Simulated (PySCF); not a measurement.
H$_{4}$BCl$_{2}$N (SMILES ClBCl.N), singlet, geometry from GFN2-xTB; HF/6-31G*, IEF-PCM(n-hexane) (PySCF).

PySCF was given this input:
```python
from pyscf import gto, scf, solvent

mol = gto.M(
    atom='''
B     0.544151    0.220376   -0.150240
H     1.538807    0.849214   -0.233331
Cl    0.360351   -0.625829    1.458642
Cl   -0.943364    1.158154   -0.646450
N     0.570095   -1.021694   -1.218914
H    -0.310098   -1.524996   -1.100326
H     1.344153   -1.652591   -1.015969
H     0.626937   -0.671165   -2.174048
''',
    basis='6-31g*',
    charge=0,
    spin=0,
    verbose=4,
)

mf = scf.RHF(mol)
mf = mf.PCM()
mf.with_solvent.method = 'IEF-PCM'
mf.with_solvent.eps = 1.8819
mf.with_solvent.lebedev_order = 11
mf.kernel()
```

What the program printed (banner, timings and long lists left out):

```
PySCF version 2.14.0

[INPUT] verbose = 4
[INPUT] num. atoms = 8
[INPUT] num. electrons = 50
[INPUT] charge = 0
[INPUT] spin (= nelec alpha-beta = 2S) = 0
[INPUT] symmetry False subgroup None
[INPUT] Mole.unit = angstrom
[INPUT] Symbol           X                Y                Z      unit          X                Y                Z       unit  Magmom
[INPUT]  1 B      0.544151000000   0.220376000000  -0.150240000000 AA    1.028296360408   0.416450284427  -0.283912452955 Bohr   0.0
[INPUT]  2 H      1.538807000000   0.849214000000  -0.233331000000 AA    2.907923788564   1.604781881146  -0.440931686371 Bohr   0.0
[INPUT]  3 Cl     0.360351000000  -0.625829000000   1.458642000000 AA    0.680964698713  -1.182645410810   2.756433893788 Bohr   0.0
[INPUT]  4 Cl    -0.943364000000   1.158154000000  -0.646450000000 AA   -1.782699595774   2.188593870070  -1.221613453225 Bohr   0.0
[INPUT]  5 N      0.570095000000  -1.021694000000  -1.218914000000 AA    1.077323414984  -1.930721843111  -2.303413629398 Bohr   0.0
[INPUT]  6 H     -0.310098000000  -1.524996000000  -1.100326000000 AA   -0.586000291775  -2.881824781057  -2.079314787738 Bohr   0.0
[INPUT]  7 H      1.344153000000  -1.652591000000  -1.015969000000 AA    2.540081039513  -3.122944385921  -1.919903161048 Bohr   0.0
[INPUT]  8 H      0.626937000000  -0.671165000000  -2.174048000000 AA    1.184739227356  -1.268318034394  -4.108355301658 Bohr   0.0

nuclear repulsion = 201.694067729087
number of shells = 36
number of NR pGTOs = 172
number of NR cGTOs = 72
basis = 6-31g*
ecp = {}

******** <class 'pyscf.solvent._attach_solvent.PCMRHF'> ********
method = PCMRHF
initial guess = minao
damping factor = 0
level_shift factor = 0
DIIS = <class 'pyscf.scf.diis.CDIIS'>
diis_start_cycle = 1
diis_space = 8
diis_damp = 0
SCF conv_tol = 1e-09
SCF conv_tol_grad = None
SCF max_cycles = 50
direct_scf = True
direct_scf_tol = 1e-13
******** <class 'pyscf.solvent.pcm.PCM'> (In testing) ********

WARN: PCM is an experimental feature. It is still in testing.
Features and APIs may be changed in the future.

lebedev_order = 11 (50 grids per sphere)
eps = 1.8819
frozen = False
Set gradient conv threshold to 3.16228e-05
Initial guess from minao.
PCM E_diel = -0.000145235572866204
Solvent Energy = -0.000145235572866204
init E= -1000.95690139001
  HOMO = -0.347512005741009  LUMO = 0.138434690871953  gap/eV = 13.22328
PCM E_diel = -0.015855020157507
Solvent Energy = -0.015855020157507
cycle= 1 E= -1000.46469863438  delta_E= 0.492  |g|= 0.437  |ddm|=  2.3
  HOMO = -0.389323148708674  LUMO = 0.143830946787761  gap/eV = 14.50786
PCM E_diel = -0.0104204455656777
Solvent Energy = -0.0104204455656777
cycle= 2 E= -1000.52434581441  delta_E= -0.0596  |g|= 0.196  |ddm|= 0.778
  HOMO = -0.410455980442339  LUMO = 0.174716244954573  gap/eV = 15.92335
PCM E_diel = -0.0110035613419877
Solvent Energy = -0.0110035613419877
cycle= 3 E= -1000.5339687534  delta_E= -0.00962  |g|= 0.0424  |ddm|= 0.217
  HOMO = -0.415332663302235  LUMO = 0.176861530191201  gap/eV = 16.11442
PCM E_diel = -0.0107687326422534
Solvent Energy = -0.0107687326422534
cycle= 4 E= -1000.53475560406  delta_E= -0.000787  |g|= 0.00949  |ddm|= 0.078
  HOMO = -0.413773945658002  LUMO = 0.177648345432325  gap/eV = 16.09342
PCM E_diel = -0.0107123205007495
Solvent Energy = -0.0107123205007495
cycle= 5 E= -1000.53480279838  delta_E= -4.72e-05  |g|= 0.00302  |ddm|= 0.024
  HOMO = -0.413976977848212  LUMO = 0.177380001942525  gap/eV = 16.09164
PCM E_diel = -0.0106959933736513
Solvent Energy = -0.0106959933736513
cycle= 6 E= -1000.53480818111  delta_E= -5.38e-06  |g|= 0.000863  |ddm|= 0.0102
  HOMO = -0.414108308444263  LUMO = 0.177437054263919  gap/eV = 16.09677
PCM E_diel = -0.0106897662582462
Solvent Energy = -0.0106897662582462
cycle= 7 E= -1000.5348086449  delta_E= -4.64e-07  |g|= 0.000249  |ddm|= 0.00286
  HOMO = -0.414070256389328  LUMO = 0.177462543690106  gap/eV = 16.09643
PCM E_diel = -0.0106877441557182
Solvent Energy = -0.0106877441557182
cycle= 8 E= -1000.53480868329  delta_E= -3.84e-08  |g|= 5.16e-05  |ddm|= 0.000819
  HOMO = -0.41407658545583  LUMO = 0.177465779283749  gap/eV = 16.09669
PCM E_diel = -0.0106872265232406
Solvent Energy = -0.0106872265232406
cycle= 9 E= -1000.53480868484  delta_E= -1.55e-09  |g|= 8.23e-06  |ddm|= 0.000143
  HOMO = -0.414076308704949  LUMO = 0.177466218151385  gap/eV = 16.09669
PCM E_diel = -0.010687176282962
Solvent Energy = -0.010687176282962
cycle= 10 E= -1000.53480868488  delta_E= -4.68e-11  |g|= 1.83e-06  |ddm|= 2.6e-05
  HOMO = -0.414076290083048  LUMO = 0.177466093562817  gap/eV = 16.09669
PCM E_diel = -0.010687168932814
Solvent Energy = -0.010687168932814
Extra cycle  E= -1000.53480868488  delta_E= 3.64e-12  |g|= 6.78e-07  |ddm|= 4.87e-06
converged SCF energy = -1000.53480868488
```
